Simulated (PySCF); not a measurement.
Tautomers of O=C1CC=CC1. Gas-phase values, no solvent. One relaxed conformer stands for each flexible species; it need not be the lowest. Strings in code marks are SMILES.

These are PBE-D3(BJ)/def2-TZVP // B3LYP-D3(BJ)/def2-TZVP run with PySCF values and carry that method's errors. Excitations are Tamm–Dancoff values on a coarser integration grid. The basis has no diffuse functions, so Rydberg states are missing or too high.

| species | HOMO–LUMO gap (eV) | S1 excitation (TDA) (eV) | S1–T1 gap (TDA) (eV) | LUMO (eV) |
|---|---|---|---|---|
| `O=C1CC=CC1` | … | 4.09 | 0.55 | -1.76 |
| `O=C1C=CCC1` | 3.15 | 3.32 | 0.41 | … |
| `C1(CC=CC=1)O` (H–O–C–C torsion 180°) | … | 4.57 | 1.65 | -1.12 |

Q: What belongs in the gaps?

A: 
- `O=C1CC=CC1`, HOMO–LUMO gap (eV): 3.87
- `O=C1C=CCC1`, LUMO (eV): -2.32
- `C1(CC=CC=1)O` (H–O–C–C torsion 180°), HOMO–LUMO gap (eV): 3.51
